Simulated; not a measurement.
Geometry optimisation, DFT PBE-D3(BJ), scalar-relativistic, plane waves, PAW.

The input (input.yaml):

```yaml
accuracy: low
crystal:
  lattice:
    - [6.911819, 0.0, 0.0]
    - [0.0, 6.911819, 0.0]
    - [0.0, 0.0, 6.911819]
  atoms:
    - { symbol: O, position: [0.7259302, 0.6351716, 0.8997638] }
    - { symbol: H, position: [0.762817, 0.7294192, 0.9966846] }
    - { symbol: H, position: [0.6227105, 0.6980714, 0.8288681] }
    - { symbol: O, position: [0.0591499, 0.6578206, 0.2117755] }
    - { symbol: H, position: [0.0642111, 0.7741491, 0.1338078] }
    - { symbol: H, position: [0.0395954, 0.5552195, 0.1183542] }
    - { symbol: O, position: [0.5440126, 0.9882519, 0.5710624] }
    - { symbol: H, position: [0.424719, 0.973545, 0.4990234] }
    - { symbol: H, position: [0.5881273, 0.8567189, 0.5908072] }
    - { symbol: O, position: [0.7142821, 0.3142548, 0.1230759] }
    - { symbol: H, position: [0.6574646, 0.4390336, 0.1520398] }
    - { symbol: H, position: [0.7115649, 0.3074287, -0.016863] }
    - { symbol: O, position: [0.2593799, 0.2240417, 0.2875104] }
    - { symbol: H, position: [0.2482822, 0.284165, 0.1614195] }
    - { symbol: H, position: [0.1910056, 0.3115798, 0.3729442] }
    - { symbol: O, position: [0.1084311, 1.0440357, 0.7031973] }
    - { symbol: H, position: [0.0322107, 0.926446, 0.7031253] }
    - { symbol: H, position: [0.2209361, 1.0115576, 0.6262253] }
    - { symbol: S, position: [0.0973108, 0.4584627, 0.6998662] }
    - { symbol: O, position: [0.2653703, 0.5792336, 0.7529441] }
    - { symbol: O, position: [-0.0125544, 0.5017353, 0.5218101] }
basis:
  ecutwfc: 420.0
kpoints:
  mp_grid: { grid: [1, 1, 1] }
hamiltonian:
  xc: pbe
  dispersion: d3bj
scf:
  occupations: { method: fermi_dirac, width: 0.05 }
  lower_state_search: "off"
relax:
  f_tol: 0.3
  max_steps: 15
  adjacent_minimum: "off"
```

Launched with:

```bash
$ dft run input.yaml --threads 1 --pin off --max-ram 3072MiB --backend cpu --events-out ev --progress --plain --runs-dir out
```

Task: Where does it end, and by what steps?

Result: It did not converge within its limit. Limits of this set-up: coarse k mesh, low accuracy level. After 14 steps the energy has fallen by 2.382 eV; O4 moved furthest, 1.38 Å.

```tsv
step	energy less start (eV)	largest force component (eV/Å)	accepted
0	0.0000	1.720	yes
1	-0.4205	1.181	yes
2	-0.6768	2.503	yes
3	-0.9860	1.817	yes
4	-1.1999	1.259	yes
5	-1.3383	1.686	yes
6	-1.5544	1.162	yes
7	-1.6598	1.586	yes
8	-1.8764	1.099	yes
9	-2.0309	0.983	yes
10	-2.1426	0.588	yes
11	-2.2039	0.414	yes
12	-2.2649	0.614	yes
13	-2.3216	0.564	yes
14	-2.3824	0.501	yes
```

```xyz
21
Lattice="6.9118 0.0000 0.0000 0.0000 6.9118 0.0000 0.0000 0.0000 6.9118" Properties=species:S:1:pos:R:3
O 4.793 4.444 5.470
H 5.113 4.899 6.285
H 3.820 4.372 5.545
O -0.801 5.041 1.026
H 0.171 5.117 1.122
H -1.010 4.088 1.212
O 3.090 6.923 4.041
H 2.998 7.220 3.095
H 3.753 6.203 4.046
O 5.169 2.429 0.669
H 4.323 2.065 1.014
H 4.925 2.841 -0.190
O 2.623 1.338 1.615
H 2.180 1.061 0.778
H 1.982 1.935 2.057
O 1.398 7.695 5.958
H 0.564 7.194 5.901
H 2.002 7.310 5.244
S 0.787 3.071 4.906
O 1.974 3.772 5.403
O 0.776 2.703 3.488
```

Run time: 21 s on 1 thread of Intel(R) Xeon(R) Platinum 8488C (Sapphire Rapids), with other jobs on the host, peak memory 0.44 GiB.
